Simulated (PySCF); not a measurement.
**Radial density of Sg⁷¹⁺ (seaborgium, charge +71)**

UHF, [Ar] 3d10 4s2 4p5, 2P determinant. Computed with PySCF 2.14 in an uncontracted even-tempered set (17 s from 13 bohr⁻², ratio 2.5; 11 p from 17 bohr⁻², ratio 2.5; 7 d from 30 bohr⁻², ratio 2.5; 4 f from 81 bohr⁻², ratio 2.7; 4 g from 120 bohr⁻², ratio 2.7), with the non-relativistic Hamiltonian (point nucleus).

| r (bohr) | 4πr²ρ (e/bohr) | 4πr²(ρα − ρβ) |
| --- | --- | --- |
| 0.000233 | 0.5612 | 0.0000 |
| 0.000392 | 1.535 | 0.0000 |
| 0.000659 | 4.104 | 0.0000 |
| 0.00111 | 10.56 | 0.0001 |
| 0.00186 | 25.45 | 0.0006 |
| 0.00314 | 55.05 | 0.0038 |
| 0.00527 | 99.46 | 0.0226 |
| 0.00887 | 135.4 | 0.1195 |
| 0.0149 | 132.5 | 0.4763 |
| 0.0251 | 146.3 | 1.0808 |
| 0.0422 | 196.4 | 0.5470 |
| 0.0710 | 157.8 | 0.5616 |
| 0.119 | 174.0 | 1.6439 |
| 0.201 | 54.31 | 2.2366 |
| 0.338 | 25.67 | 3.5708 |
| 0.568 | 0.2394 | 0.0251 |

A non-relativistic calculation at this Z misses sizeable relativistic shifts. Spin-orbit coupling, absent here, splits the open shell strongly.
